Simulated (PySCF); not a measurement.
Intended: I2Sn, charge +1, doublet (typed; the unrestricted solution is spin-contaminated), geometry from GFN2-xTB (such geometries of metal compounds can be far from the true shape) (a state made from the parent by changing its charge; the spin is typed, not shown lowest) (core potentials on I, Sn), HF/def2-SVP in PySCF.

Input for PySCF:
```python
from pyscf import gto, scf

mol = gto.Mole()
mol.atom = '''
Sn   -0.00242820   -0.00227352    1.36744649
I     0.99109659   -1.68231466   -0.64606286
I    -0.98880584    1.68445949   -0.64398100
I    -0.98880584    1.68445949   -0.64398100
'''
mol.basis = 'def2-svp'
mol.ecp = {'I': 'def2-svp', 'Sn': 'def2-svp'}
mol.charge = 1
mol.spin = 1
mol.verbose = 4
mol.build()

mf = scf.UHF(mol)
mf.kernel()
mf.analyze()
```

The log (banner, timings and long lists left out):

```
Traceback (most recent call last):
  File "input.py", line 15, in <module>
  File "site-packages/pyscf/gto/mole.py", line 2604, in build
  File "site-packages/pyscf/gto/mole.py", line 2392, in nelec
RuntimeError: Electron number 96 and spin 1 are not consistent
Note mol.spin = 2S = Nalpha - Nbeta, not 2S+1
```

Find the mistake and give the fix.

The line of atom 3 was pasted twice. The program stops before any SCF cycle: `RuntimeError: Electron number 96 and spin 1 are not consistent`. Mend: delete the second copy.
```diff
-I    -0.98880584    1.68445949   -0.64398100
```
The mended run converges to -806.44292 Eh.
